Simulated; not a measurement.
Born–Oppenheimer molecular dynamics of AlBrF2H2 (6 atoms, charge 0, multiplicity 1). It starts at the highest image of a converged band, a first-order saddle point between two minima.

All numbers below come from RKS LDA/def2-mTZVP.

* ensemble: NVE (velocity Verlet)
* time step: 0.5 fs
* steps asked: 200
* starting velocities drawn for: 100 K
* seed: 7840

Frames 0.5 fs apart, positions in Å, forces in eV/Å.

Velocities at 0 fs (Å/ps):

```
Al -2.36 -2.38 0.38
H 0.77 19.50 0.85
F 0.75 -0.25 -0.48
F 1.38 1.87 0.00
Br 0.32 0.18 -0.19
H -3.07 -0.23 12.75
```

```xyz
6
Properties=species:S:1:pos:R:3:forces:R:3 time_fs=0 energy_less_start_eV=0.000 T=100
Al -0.030 -0.087 0.082 0.01 0.00 0.01
H -0.036 0.300 1.648 -0.01 0.00 0.01
F 1.363 0.177 -0.750 0.02 0.00 -0.01
F -1.472 -0.092 -0.706 -0.02 0.00 -0.01
Br 0.213 -2.521 0.950 0.00 0.00 0.00
H 0.117 -1.309 1.851 0.00 0.00 0.00
6
Properties=species:S:1:pos:R:3:forces:R:3 time_fs=0.5 energy_less_start_eV=0.000 T=99
Al -0.031 -0.088 0.082 0.09 0.03 0.04
H -0.035 0.309 1.649 -0.01 -0.03 -0.02
F 1.363 0.177 -0.751 -0.02 -0.01 0.01
F -1.471 -0.091 -0.706 -0.06 -0.01 -0.03
Br 0.213 -2.520 0.950 -0.01 0.07 0.04
H 0.116 -1.309 1.857 0.01 -0.05 -0.05
6
Properties=species:S:1:pos:R:3:forces:R:3 time_fs=1 energy_less_start_eV=0.002 T=97
Al -0.032 -0.090 0.082 0.18 0.06 0.07
H -0.035 0.319 1.649 -0.01 -0.06 -0.05
F 1.364 0.177 -0.751 -0.06 -0.03 0.03
F -1.471 -0.090 -0.706 -0.10 -0.01 -0.05
Br 0.213 -2.520 0.950 -0.01 0.12 0.09
H 0.114 -1.309 1.863 0.01 -0.09 -0.09
6
Properties=species:S:1:pos:R:3:forces:R:3 time_fs=1.5 energy_less_start_eV=0.003 T=94
Al -0.033 -0.091 0.082 0.26 0.09 0.10
H -0.035 0.329 1.649 -0.02 -0.08 -0.08
F 1.364 0.177 -0.751 -0.10 -0.04 0.05
F -1.470 -0.089 -0.706 -0.14 -0.02 -0.07
Br 0.213 -2.520 0.950 -0.02 0.18 0.12
H 0.113 -1.310 1.869 0.02 -0.13 -0.13
6
Properties=species:S:1:pos:R:3:forces:R:3 time_fs=2 energy_less_start_eV=0.006 T=89
Al -0.034 -0.092 0.083 0.34 0.12 0.13
H -0.034 0.338 1.650 -0.02 -0.11 -0.10
F 1.364 0.177 -0.751 -0.13 -0.05 0.07
F -1.469 -0.088 -0.706 -0.18 -0.02 -0.09
Br 0.213 -2.520 0.950 -0.03 0.23 0.16
H 0.112 -1.310 1.875 0.02 -0.16 -0.17
6
Properties=species:S:1:pos:R:3:forces:R:3 time_fs=2.5 energy_less_start_eV=0.008 T=84
Al -0.035 -0.093 0.083 0.42 0.16 0.16
H -0.034 0.347 1.649 -0.02 -0.14 -0.12
F 1.365 0.177 -0.752 -0.17 -0.06 0.09
F -1.469 -0.087 -0.706 -0.22 -0.03 -0.11
Br 0.213 -2.520 0.950 -0.03 0.27 0.19
H 0.110 -1.312 1.881 0.03 -0.19 -0.20
6
Properties=species:S:1:pos:R:3:forces:R:3 time_fs=3 energy_less_start_eV=0.011 T=78
Al -0.036 -0.094 0.083 0.49 0.19 0.18
H -0.034 0.356 1.649 -0.02 -0.16 -0.14
F 1.365 0.176 -0.752 -0.20 -0.08 0.11
F -1.468 -0.086 -0.707 -0.26 -0.04 -0.13
Br 0.214 -2.520 0.950 -0.04 0.30 0.22
H 0.109 -1.313 1.885 0.03 -0.22 -0.23
6
Properties=species:S:1:pos:R:3:forces:R:3 time_fs=3.5 energy_less_start_eV=0.014 T=73
Al -0.037 -0.096 0.083 0.56 0.22 0.20
H -0.034 0.364 1.648 -0.03 -0.18 -0.16
F 1.365 0.176 -0.752 -0.23 -0.09 0.12
F -1.468 -0.086 -0.707 -0.29 -0.04 -0.15
Br 0.214 -2.520 0.950 -0.04 0.32 0.24
H 0.107 -1.315 1.890 0.04 -0.23 -0.24
6
Properties=species:S:1:pos:R:3:forces:R:3 time_fs=4 energy_less_start_eV=0.017 T=68
Al -0.038 -0.097 0.084 0.62 0.26 0.21
H -0.034 0.372 1.647 -0.03 -0.20 -0.17
F 1.365 0.176 -0.752 -0.26 -0.10 0.14
F -1.467 -0.085 -0.707 -0.33 -0.05 -0.17
Br 0.214 -2.520 0.950 -0.05 0.34 0.25
H 0.106 -1.318 1.893 0.04 -0.25 -0.25
6
Properties=species:S:1:pos:R:3:forces:R:3 time_fs=4.5 energy_less_start_eV=0.019 T=63
Al -0.039 -0.098 0.084 0.68 0.29 0.22
H -0.034 0.380 1.645 -0.03 -0.21 -0.18
F 1.366 0.176 -0.752 -0.29 -0.11 0.15
F -1.466 -0.084 -0.707 -0.36 -0.06 -0.19
Br 0.214 -2.519 0.950 -0.05 0.34 0.26
H 0.105 -1.321 1.896 0.04 -0.25 -0.26
6
Properties=species:S:1:pos:R:3:forces:R:3 time_fs=5 energy_less_start_eV=0.021 T=60
Al -0.040 -0.099 0.084 0.74 0.33 0.22
H -0.034 0.387 1.643 -0.03 -0.23 -0.19
F 1.366 0.176 -0.752 -0.31 -0.13 0.16
F -1.466 -0.083 -0.707 -0.38 -0.06 -0.20
Br 0.214 -2.519 0.950 -0.05 0.34 0.26
H 0.104 -1.325 1.899 0.04 -0.25 -0.25
6
Properties=species:S:1:pos:R:3:forces:R:3 time_fs=5.5 energy_less_start_eV=0.022 T=57
Al -0.041 -0.100 0.085 0.78 0.36 0.22
H -0.034 0.393 1.641 -0.04 -0.24 -0.19
F 1.366 0.175 -0.753 -0.33 -0.14 0.17
F -1.466 -0.082 -0.707 -0.41 -0.07 -0.22
Br 0.214 -2.519 0.950 -0.05 0.33 0.25
H 0.103 -1.329 1.901 0.04 -0.25 -0.24
```

Of the whole run (100 fs, mean temperature of the second half 197 K): The conserved energy stayed within 0.016 meV per atom of its start (net change 0.0097 meV per atom), so the integration is sound. The kinetic energy rose, since the run started high on the potential surface and went downhill. A run of 0.1 ps of so small a system gives no equilibrium averages. The orbitals stay closed-shell, which can raise the energy where a bond breaks towards radicals; this wasn't checked here.

Run time: 3.2 min on 2 threads of Arm Neoverse V2, on a shared host, peak memory 0.13 GiB.
